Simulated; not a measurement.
Consider the formal exchange of groups at the Se–Si bond: `C[Se][SiH2]O` + CH₄ → `C[Se]C` + `O[SiH3]`.

Isolated molecules relaxed with PBE0-D4/def2-TZVP; ΔE leaves out vibrations. CCSD(T)/CBS adds triple-zeta CCSD(T) − MP2 to the extrapolated MP2 energy (def2 sets, frozen cores). This one scheme is used for every species. DFT in def2-TZVPP. B3LYP here is the variant with VWN-RPA as its local correlation; programs differ in this. For Se outer-core shells are correlated without core-valence functions, which leaves a few kJ/mol of doubt a bond. Scalar relativity is left out up to krypton. One conformer a species, not always the lowest.

`C[Se][SiH2]O`:

Z-matrix (Å, degrees):
```
C
Se 1 1.959
H 1 1.088 2 109.8
H 1 1.088 2 110.2 3 -122.4
H 1 1.088 2 106.5 3 118.7
Si 2 2.251 1 96.6 3 59.9
O 6 1.649 2 110.4 1 -62.2
H 6 1.484 2 105.3 1 176.8
H 6 1.490 2 111.0 1 57.4
H 7 0.958 6 116.6 2 140.6
```

CH₄:

Z-matrix (Å, degrees):
```
C
H 1 1.090
H 1 1.090 2 109.5
H 1 1.090 2 109.5 3 -120.0
H 1 1.090 2 109.5 3 120.0
```

`C[Se]C`:

Z-matrix (Å, degrees):
```
C
Se 1 1.940
H 1 1.089 2 107.0
H 1 1.090 2 110.4 3 118.8
H 1 1.090 2 110.4 3 -118.8
C 2 1.940 1 96.9 3 -179.9
H 6 1.090 2 110.4 1 -61.2
H 6 1.090 2 110.4 1 61.1
H 6 1.089 2 107.0 1 180.0
```

`O[SiH3]`:

Cartesian coordinates in Å:
```
O -0.085 -0.353 -1.229
Si -0.126 0.026 0.374
H 0.676 -0.070 -1.737
H 1.023 -0.573 1.109
H -1.397 -0.529 0.891
H -0.090 1.498 0.592
```

```tsv
level	ΔE (kJ/mol)	difference from CCSD(T)/CBS
PBE-D4	118.7	2.7
r2SCAN-D4	120.9	4.9
PBE0-D4	119.2	3.2
B3LYP-D4	115.6	-0.4
ωB97X-V	112.1	-3.9
ωB97M-V	115.1	-0.9
B2PLYP	111.8	-4.2
PBE	115.4	-0.6
r2SCAN	120.0	4.0
PBE0	116.1	0.1
B3LYP	110.3	-5.7
HF/def2-TZVPP	106.6	-9.4
MP2/def2-TZVPP	113.9	-2.1
SCS-MP2/def2-TZVPP	107.9	-8.1
CCSD/def2-TZVPP	108.9	-7.1
CCSD(T)/def2-TZVPP	110.1	-5.9
HF/def2-QZVPP	105.9	-10.1
MP2/def2-QZVPP	117.1	1.1
SCS-MP2/def2-QZVPP	110.8	-5.2
HF/CBS(def2)	105.8	-10.2
MP2/CBS(def2)	119.8	3.8
CCSD/CBS(def2)	114.8	-1.2
CCSD(T)/CBS	116.0	0
```

Largest T1 diagnostic among the species: 0.011.

The D4 term adds +5.3 kJ/mol with B3LYP and +3.1 kJ/mol with PBE0; it sums over pairs of atoms, weighted by their polarisabilities, and B3LYP, whose exchange is more repulsive, gets the larger term. In def2-TZVPP, CCSD(T) changes the Hartree–Fock value by +3.5 kJ/mol (the triples alone add +1.2 kJ/mol) and MP2 changes it by +7.3 kJ/mol.

CCSD(T)/CBS has its own doubt, a few kJ/mol and more with outer-core shells, so smaller differences from it don't rank the levels.

Wall times of runs on species here (5 to 10 atoms): PBE-D4/def2-TZVPP single point (4 runs), 0.3 to 2 s each on 2 to 4 threads; B3LYP-D4/def2-TZVPP single point (4 runs), 0.4 to 3.7 s each on 2 to 4 threads; B97M-V/def2-TZVPP single point (3 runs), 1 to 6 s each on 2 threads; wB97M-V/def2-TZVPP single point (4 runs), 0.9 to 9.5 s each on 2 to 4 threads; MP2/def2-QZVPP single point (3 runs), 4.3 to 17 s each on 2 to 4 threads; PBE0-D4/def2-TZVP vibrational analysis (3 runs), 1.7 to 72 s each on 2 threads. The processor was Arm Neoverse V2 (where recorded). Some hosts were shared, so the times are rough. The program was a development build.
